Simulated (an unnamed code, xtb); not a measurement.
One start relaxed at several levels (xtb for GFN2-xTB, else the unnamed code in def2-TZVP; the unnamed code runs restricted): Mg2F4, start arrangement: three ligands on one centre, atom Mg1.

```xyz
6

Mg    -0.2217    -0.7132    -0.3346
Mg     0.6498     1.1340     1.6098
F     -0.5292     0.2120    -2.0579
F     -1.9119    -1.5636     0.2487
F      1.1482    -2.1189    -0.5953
F      0.8648     3.0498     1.1292
```
Charge 0, spin multiplicity 1.

Bonds are judged by distance (1.2 times the sum of covalent radii, 1.32 for bridging hydrogen, 1.5 where pieces are held stiffly; atoms across a flat four-ring of two O, N, S or halogen bridges, and doubly bridged s-block atoms, are not joined).

```tsv
level	first stationary point	lowering from it (kcal/mol)	final structure	point group	F–Mg bonds (Å)	lowest mode (cm⁻¹)	rough cost (core-s, shared machine)
GFN2-xTB	minimum	0.0	three-dimensional, 7 bonds (1 F with 1 neighbour, 3 F with 2 neighbours, 1 Mg with 3 neighbours, 1 Mg with 4 neighbours)	C3v	1.706 to 2.085	22	-
B3LYP (VWN5)-D3(BJ)	minimum	0.0	three-dimensional, 7 bonds (1 F with 1 neighbour, 3 F with 2 neighbours, 1 Mg with 3 neighbours, 1 Mg with 4 neighbours)	C3v	1.763 to 2.046	123	200
```

GFN2-xTB: Another start of this set ends 3.94 kcal/mol lower at this level (three-dimensional, 6 bonds (2 F with 1 neighbour, 2 F with 2 neighbours, 2 Mg with 3 neighbours); C2h).
B3LYP (VWN5)-D3(BJ): Another start of this set ends 15.8 kcal/mol lower at this level (planar, 6 bonds (2 F with 1 neighbour, 2 F with 2 neighbours, 2 Mg with 3 neighbours); D2h).
